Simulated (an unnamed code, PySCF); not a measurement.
System: NaF (charge 0, singlet). SMILES: [F][Na]
Geometry: optimised at B3LYP-D3(BJ)/def2-TZVP (unnamed code).

Wanted: vertical triplet-singlet gap (E(triplet) - E(singlet); each state is the SCF solution reached for its spin), in kcal/mol. Conventions: valence correlation only, UHF/UKS for unpaired electrons, spin-orbit terms neglected. No relativistic terms. CBS(X,Y): correlation extrapolated as X^-3; Hartree-Fock from the larger set. The bracket is a focal-point correction in the basis named.

```json
[
 {"level": "SVWN5/def2-TZVPD", "program": "unnamed code", "vertical triplet-singlet gap (kcal/mol)": "139.1"},
 {"level": "PBE0/def2-TZVPD", "program": "unnamed code", "vertical triplet-singlet gap (kcal/mol)": "121.3"},
 {"level": "M06-2X/def2-TZVPD", "program": "PySCF", "vertical triplet-singlet gap (kcal/mol)": "126.7"},
 {"level": "CAM-B3LYP/def2-TZVPD", "program": "unnamed code", "vertical triplet-singlet gap (kcal/mol)": "?"},
 {"level": "MP2/def2-SVPD", "program": "unnamed code", "vertical triplet-singlet gap (kcal/mol)": "?"},
 {"level": "RI-MP2/def2-TZVPPD", "program": "unnamed code", "vertical triplet-singlet gap (kcal/mol)": "134.0"},
 {"level": "RI-MP2/CBS(def2-TZVPPD,def2-QZVPPD)", "program": "unnamed code", "vertical triplet-singlet gap (kcal/mol)": "137.3"},
 {"level": "SCS-MP2/def2-TZVPPD", "program": "unnamed code", "vertical triplet-singlet gap (kcal/mol)": "130.2"},
 {"level": "SCS-MP2/def2-QZVPPD", "program": "unnamed code", "vertical triplet-singlet gap (kcal/mol)": "132.1"},
 {"level": "CCSD/def2-QZVPPD", "program": "unnamed code", "vertical triplet-singlet gap (kcal/mol)": "?"},
 {"level": "CCSD/CBS(def2-TZVPPD,def2-QZVPPD)", "program": "unnamed code", "vertical triplet-singlet gap (kcal/mol)": "126.7"},
 {"level": "CCSD(T)/def2-SVPD", "program": "unnamed code", "vertical triplet-singlet gap (kcal/mol)": "127.4"},
 {"level": "CCSD(T)/def2-QZVPPD", "program": "unnamed code", "vertical triplet-singlet gap (kcal/mol)": "128.4"},
 {"level": "RI-MP2/CBS(def2-TZVPPD,def2-QZVPPD)+[CCSD(T)-MP2]/def2-SVPD", "program": "unnamed code", "vertical triplet-singlet gap (kcal/mol)": "?"},
 {"level": "CCSD(T)/CBS(def2-TZVPPD,def2-QZVPPD)", "program": "unnamed code", "vertical triplet-singlet gap (kcal/mol)": "?"}
]
```

Problem. Fill in the missing entries.

Solution. 
- CAM-B3LYP/def2-TZVPD, vertical triplet-singlet gap (kcal/mol): 126.4
- MP2/def2-SVPD, vertical triplet-singlet gap (kcal/mol): 134.1
- CCSD/def2-QZVPPD, vertical triplet-singlet gap (kcal/mol): 125.4
- RI-MP2/CBS(def2-TZVPPD,def2-QZVPPD)+[CCSD(T)-MP2]/def2-SVPD, vertical triplet-singlet gap (kcal/mol): 130.6
- CCSD(T)/CBS(def2-TZVPPD,def2-QZVPPD), vertical triplet-singlet gap (kcal/mol): 130.0
